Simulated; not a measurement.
Values are calculated unless marked as measured or tabulated.
Pu44+, configuration [Kr] 4d10 4f4.

Level of theory: scalar-relativistic Kohn-Sham, LB94 model potential, spin-polarised, spherical densities, finite nucleus; open shells are filled with parallel spins first (spin-orbit coupling, left out, can overturn this in heavy ions); Fermi nuclear charge, rms radius 5.8948 fm (a radial shooting solver on a logarithmic mesh with Libxc functionals).

Energy parts (hartree):
| part | energy |
|---|---|
| kinetic | 33863.0540 |
| electron-nucleus | -68523.8191 |
| Hartree | 6722.0851 |
(The LB94 potential has no energy functional, so no total or exchange-correlation energy is given.)

Orbitals (lengths in bohr, moments of r in powers of bohr):
orbital  occ.  eigenvalue (hartree)      <r^2>  <1/r>
1s down     1             -4574.100  0.0002457  127.6
1s up       1             -4574.100  0.0002457  127.6
2s down     1             -920.2948   0.003657  30.10
2s up       1             -920.2863   0.003657  30.10
2p down     3             -771.8002   0.003304  24.87
2p up       3             -771.7928   0.003304  24.87
3s up       1             -285.9247    0.02322  11.12
3s down     1             -285.8984    0.02319  11.13
3p up       3             -244.7736    0.02497  9.669
3p down     3             -244.7302    0.02493  9.675
3d up       5             -210.4244    0.02075  8.946
3d down     5             -210.4000    0.02071  8.951
4s up       1             -119.6227    0.09887  5.101
4s down     1             -119.2878    0.09900  5.095
4p up       3             -105.3539     0.1122  4.530
4p down     3             -105.0417     0.1124  4.523
4d up       5             -91.96294     0.1152  4.179
4d down     5             -91.65573     0.1155  4.173
4f up       4             -79.13976    0.09909  3.920
4f down     0             -78.84250    0.09922  3.921

The highest occupied level is 4f up at -2153.5 eV. For comparison, the ionisation energy in NIST's Atomic Spectra Database is 2150 eV (theoretical). In exact Kohn-Sham theory the highest level is minus the ionisation energy; the functional's error, spin-orbit coupling or QED terms that a run lacks, the filling of open shells and the uncertainty of a tabulated value can all part the two. The density falls to 0.001 e/bohr^3 at r = 0.93 bohr. The spin density at the nucleus is -20.2 e/bohr^3 (1s 0.2, 2s 8.4, 3s -107.2, 4s 78.3).

The run behind this took 0.41 s (wall time) on one thread (processor not recorded).
